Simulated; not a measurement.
`CC[O][AlH][F]` + H₂ → `CC[O][AlH2]` + H–F at 298.15 K and 1 bar (hydrogenolysis of the Al–F bond).

Isolated molecules relaxed with PBE0-D4/def2-TZVP; ΔE leaves out vibrations. CBS: MP2 limit from def2 TZ/QZ plus the TZ coupled-cluster correction, frozen cores. This one scheme is used for every species. Each species was taken in one conformer, which may not be the lowest.

| species | CCSD(T)/CBS energy (Eh) | H − E (kJ/mol) | S (J/(mol·K)) |
| --- | --- | --- | --- |
| `CC[O][AlH][F]` | -496.81949 | 231.3 | 356.6 |
| H₂ | -1.17544 | 35.1 | 130.4 |
| `CC[O][AlH2]` | -397.53493 | 239.4 | 328.7 |
| H–F | -100.39570 | 33.5 | 173.6 |

H − E and S are ideal-gas, rigid-rotor, harmonic terms from PBE0-D4/def2-TZVP, for one conformer and one mirror image of each species. For small species the MP2-based limit differs from directly extrapolated CCSD(T) by up to some mEh (0.8 for H₂); such offsets cancel only in part. 1 Eh = 2625.50 kJ/mol, R = 8.31446 J/(mol·K).

**Question.** By hand: ΔE, ΔH, ΔS and ΔG.

**Answer.** ΔE = (-397.53493) + (-100.39570) − (-496.81949) − (-1.17544) = 0.06430 Eh = 168.8 kJ/mol. Δ(H − E) = 239.4 + 33.5 − 231.3 − 35.1 = 6.5, so ΔH = 175.3 kJ/mol. ΔS = 328.7 + 173.6 − 356.6 − 130.4 = 15.3 J/(mol·K). ΔG = 175.3 − 298.15 × (15.3)/1000 = 170.7 kJ/mol.

**Question.** By hand: the equilibrium constant, and the temperature at which ΔG would vanish if ΔH and ΔS stayed fixed.

**Answer.** log₁₀ K = −ΔG/(RT ln 10) = -29.9. ΔG = 0 at ΔH/ΔS = 11458 K, far beyond where these terms or the molecules hold.

ΔH outweighs TΔS. A doubt of 5 kJ/mol in ΔE shifts log₁₀ K by 0.9 here. Other conformers and mirror images would add mixing entropy, several J/(mol·K) or more a flexible species. Modes under 60 cm⁻¹, often nearly free rotors, make the harmonic entropy too high. These are equilibria of isolated gas molecules and say nothing of rates. Largest T1 diagnostic: 0.012 (customary marks: 0.02 for closed shells, 0.045 for open ones).

Wall times of runs on species here (2 to 11 atoms): PBE0-D4/def2-TZVP relaxation (4 runs), 0.15 to 45 s each; PBE0-D4/def2-TZVP vibrational analysis (4 runs), 0.15 s to 3.3 min each. They ran on 2 to 4 threads of Intel Xeon Platinum 8488C (where recorded). Some hosts were shared, and the program was a development build.
